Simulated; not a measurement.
All-electron atom: the astatine ion At8+ in [Kr] 4d10 4f14 5s1 5p6 5d10 (not the ground configuration).

Calculated with a radial shooting solver on a logarithmic mesh with Libxc functionals: scalar-relativistic Kohn-Sham, LDA (Slater exchange, Perdew-Wang correlation), spin-polarised, spherical densities, finite nucleus; open shells are filled with parallel spins first (spin-orbit coupling, left out, can overturn this in heavy ions); Fermi nuclear charge, rms radius 5.5391 fm.

Energy parts (hartree):
part                       energy
total                 -22826.2991
kinetic                26051.6602
electron-nucleus      -56867.3037
Hartree                 8384.5084
exchange-correlation    -395.1640

Orbitals (lengths in bohr, moments of r in powers of bohr; r(max) is where P^2 peaks):
orbital  occ.  eigenvalue (hartree)      <r>      <r^2>    r(max)
1s up       1             -3524.308  0.01530  0.0003257  0.009311
1s down     1             -3524.296  0.01530  0.0003257  0.009311
2s up       1             -642.5137  0.06435   0.004916   0.05437
2s down     1             -642.5067  0.06435   0.004916   0.05437
2p up       3             -547.5756  0.05884   0.004238   0.04556
2p down     3             -547.5690  0.05884   0.004238   0.04556
3s up       1             -159.9497   0.1660    0.03155    0.1534
3s down     1             -159.9428   0.1660    0.03155    0.1534
3p up       3             -133.0012   0.1686    0.03296    0.1542
3p down     3             -132.9943   0.1686    0.03296    0.1542
3d up       5             -106.6588   0.1528    0.02732    0.1257
3d down     5             -106.6521   0.1528    0.02732    0.1257
4s up       1             -40.84825   0.3635     0.1490    0.3435
4s down     1             -40.83696   0.3634     0.1490    0.3436
4p up       3             -32.01228   0.3885     0.1714    0.3637
4p down     3             -31.99959   0.3884     0.1713    0.3637
4d up       5             -22.15018   0.4062     0.1901    0.3684
4d down     5             -22.13538   0.4060     0.1900    0.3683
4f up       7             -11.35182   0.4163     0.2054    0.3267
4f down     7             -11.33517   0.4160     0.2050    0.3267
5s up       1             -10.92235   0.7803     0.6805    0.7322
5s down     0             -10.88126   0.7808     0.6815    0.7322
5p up       3              -8.30672   0.8776     0.8641    0.8123
5p down     3              -8.27033   0.8789     0.8669    0.8129
5d up       5              -5.34205    1.052      1.254    0.9418
5d down     5              -5.31567    1.056      1.262    0.9437

The highest occupied level is 5d down at -144.65 eV. The configuration is held as typed, so some empty levels lie below it. The spin density at the nucleus is 3284 e/bohr^3 (1s 9, 2s 2, 3s 1, 4s -2, 5s 3273). The density falls to 0.001 e/bohr^3 at r = 2.49 bohr.

Timing: the calculation behind this needed 0.22 s of wall time on one thread (processor not recorded).
